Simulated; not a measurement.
```yaml
crystal:
  periodic: [false, false, false]
  atoms:
    - {symbol: C, position_ang: [-1.005963, 0.656931, 0.063104]}
    - {symbol: N, position_ang: [0.041112, -0.311107, 0.263164]}
    - {symbol: C, position_ang: [-0.176425, -1.122509, 1.439527]}
    - {symbol: Si, position_ang: [1.471911, -0.606364, -0.654103]}
    - {symbol: N, position_ang: [1.407577, 0.614803, -1.860789]}
    - {symbol: H, position_ang: [-1.009638, 1.420775, 0.852229]}
    - {symbol: H, position_ang: [-0.905999, 1.162998, -0.897103]}
    - {symbol: H, position_ang: [-1.990306, 0.171221, 0.072650]}
    - {symbol: H, position_ang: [0.634991, -1.846713, 1.548738]}
    - {symbol: H, position_ang: [-0.209619, -0.510531, 2.350500]}
    - {symbol: H, position_ang: [-1.122643, -1.675319, 1.374038]}
    - {symbol: H, position_ang: [0.751215, 1.370727, -1.979527]}
    - {symbol: H, position_ang: [2.134190, 0.640289, -2.557528]}
basis:
  gaussian: {orbitals: def2-TZVPP}
hamiltonian: {xc: {name: CAM-B3LYP}, dispersion: d4, pseudopotentials: {relativity: scalar}}
output: {forces: true}
```

```sh
$ dft run in.yaml --threads 4 --pin off --events-out ev --progress --plain --max-ram 10444MiB
```

It prints (some lines left out):

```
Functional definition: CAM-B3LYP
1433 factors; their error is unknown
387 factors; integrals over basis functions are off by at most 1.2e-5 eV
mean field evaluation 1: about -13067.8390 eV, gradient 7.7e1 eV
mean field evaluation 2: about -13061.0968 eV, gradient 9.4e1 eV
mean field evaluation 4: about -13079.7093 eV, gradient 4.9e0 eV
mean field evaluation 8: about -13079.7553 eV, gradient 8.6e-2 eV
mean field evaluation 16: about -13079.7555 eV, gradient 1.2e-4 eV
mean field -13079.75545768 eV, -480.6721472930 hartree, gradient 4.0e-5 eV, S^2 0.000000; 0 other end points of the search recorded, 0 dependent functions left out
reference -13079.75559885 eV, -480.6721524811 hartree; 24, 24 occupied and 254, 254 virtual orbitals, 1433 factors
Total energy: -13080.00236082 eV, -480.6812208161 hartree
Relativity: scalar
Atom 0 at    -1.005963     0.656931     0.063104 Å, force    -0.147038     0.141480    -0.048322 eV/Å
Atom 1 at     0.041112    -0.311107     0.263164 Å, force     0.204717    -0.057558    -0.112083 eV/Å
Atom 2 at    -0.176425    -1.122509     1.439527 Å, force    -0.021358    -0.119536     0.162563 eV/Å
Atom 3 at     1.471911    -0.606364    -0.654103 Å, force    -0.112091     0.108568    -0.026396 eV/Å
Atom 4 at     1.407577     0.614803    -1.860789 Å, force    -0.003828    -0.019795     0.027204 eV/Å
Atom 5 at    -1.009638     1.420775     0.852229 Å, force    -0.000388    -0.071118    -0.073228 eV/Å
Atom 6 at    -0.905999     1.162998    -0.897103 Å, force    -0.012908    -0.046609     0.101470 eV/Å
Atom 7 at    -1.990306     0.171221     0.072650 Å, force     0.093006     0.046977    -0.001378 eV/Å
Atom 8 at     0.634991    -1.846713     1.548738 Å, force    -0.102521     0.067618     0.013423 eV/Å
Atom 9 at    -0.209619    -0.510531     2.350500 Å, force    -0.000265    -0.058716    -0.080095 eV/Å
Atom 10 at    -1.122643    -1.675319     1.374038 Å, force     0.087827     0.050300     0.011417 eV/Å
Atom 11 at     0.751215     1.370727    -1.979527 Å, force     0.050899    -0.057726     0.000899 eV/Å
Atom 12 at     2.134190     0.640289    -2.557528 Å, force    -0.036052     0.016115     0.024527 eV/Å
Dipole moment:    -0.282813     0.303326    -0.053245 e Å
```

Run time 6.5 s (4 threads of an Arm Neoverse V1 on a shared host); peak host memory 0.98 GiB.
